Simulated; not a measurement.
All-electron atom: the francium ion Fr+ in [Xe] 4f14 5d9 6s2 6p6 7p1 (not the ground configuration). Method: scalar-relativistic Kohn-Sham, r2SCAN, spin-polarised, spherical densities, finite nucleus; open shells are filled with parallel spins first (spin-orbit coupling, left out, can overturn this in heavy ions); meta-GGA in the generalised Kohn-Sham scheme; Fermi nuclear charge, rms radius 5.6951 fm; computed with a radial shooting solver on a logarithmic mesh with Libxc functionals. Some entries of the table are withheld. Estimate them.

orbital,occ.,eigenvalue (eV),<r^2> (bohr^2)
1s up,1,-101447.1,0.0003057
1s down,1,-101447.1,0.0003057
2s up,1,-18608.59,0.004599
2s down,1,-18608.35,0.004599
2p up,3,-15736.09,0.004006
2p down,3,-15735.89,0.004006
3s up,1,-4617.901,0.02944
3s down,1,-4617.853,0.02944
3p up,3,-3805.126,0.03100
3p down,3,-3805.059,0.03100
3d up,5,-3035.916,0.02577
3d down,5,-3035.758,0.02577
4s up,1,-1139.392,0.1382
4s down,1,-1139.205,0.1382
4p up,3,-872.2654,0.1594
4p down,3,-872.1136,0.1594
4d up,5,-580.9951,0.1762
4d down,5,-580.8074,0.1762
4f up,7,-265.3734,0.1862
4f down,7,-265.1425,0.1860
5s up,1,-243.5558,0.6287
5s down,1,-242.4792,0.6273
5p up,3,-164.3579,(1)
5p down,3,-163.0945,(2)
5d up,5,-75.5498,1.181
5d down,4,-74.2733,1.186
6s up,1,-42.0141,3.260
6s down,1,-41.5698,3.309
6p up,3,-23.7058,4.918
6p down,3,-23.5496,4.948
7p up,1,-5.4811,(3)

Answer. 
(1) 5p up <r^2> (bohr^2): 0.7996
(2) 5p down <r^2> (bohr^2): 0.7985
(3) 7p up <r^2> (bohr^2): 36.30

Run time: the run behind this took 0.37 s of wall time on one thread (processor not recorded).
